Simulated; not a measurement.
# C5H6GaN: where a starting geometry ends

The starting geometry of this gas-phase singlet was optimised with GFN2-xTB.

```xyz
13

C    -0.6173    2.6698   -3.6668
C    -0.5696    2.0449   -2.3638
C    -0.5458    1.5436   -1.2718
C    -0.5131    0.9176    0.0223
C     0.6962    0.2792    0.3534
Ga   -0.7373   -1.2555    0.0161
N     1.3780   -0.6591    0.5502
H     0.2423    2.3541   -4.2574
H    -0.5969    3.7548   -3.5647
H    -1.5294    2.3798   -4.1884
H    -0.9195    1.5433    0.8211
H    -0.6065   -1.9190   -1.3624
H    -1.2114   -1.9259    1.3171
```

Problem. Where would you expect an optimisation with B3LYP/def2-SVP to take it?

Solution. A bond breaks, giving a structure given below by its coordinates. Distances that change by over a tenth: C3–Ga6 (3.09 → 2.39 Å), Ga6–N7 (2.26 → 3.97 Å). Contacts that open: C5–Ga6 (2.13 → 3.00 Å).

The energy falls by 0.52 eV over 47 steps:

| step | E − E(last) (eV) |
| --- | --- |
| 1 | 0.523 |
| 6 | 0.200 |
| 11 | 0.096 |
| 16 | 0.081 |
| 21 | 0.038 |
| 27 | 0.004 |
| 32 | 0.002 |
| 37 | 0.001 |
| 42 | 0.000 |
| 47 | 0.000 |

Final geometry (Å):

```
atom    x (Å)    y (Å)    z (Å)
   C  -0.9018   2.3242  -3.4166
   C  -0.5878   1.7542  -2.1105
   C  -0.2742   1.3802  -0.9900
   C  -0.0481   0.6715   0.2588
   C   1.3260   0.4036   0.6261
  Ga  -1.0653  -0.8524  -0.6754
   N   2.4170   0.1517   0.9334
   H  -0.4646   1.7224  -4.2295
   H  -0.5049   3.3493  -3.5029
   H  -1.9908   2.3687  -3.5786
   H  -0.6217   1.0852   1.1013
   H  -0.1995  -1.8231  -1.5344
   H  -2.6147  -0.8079  -0.4770
```

No frequencies were run, so the end isn't proven a minimum. Run with an electronic-structure code, 2.1 min on 4 threads of Arm Neoverse V1, on a shared host.
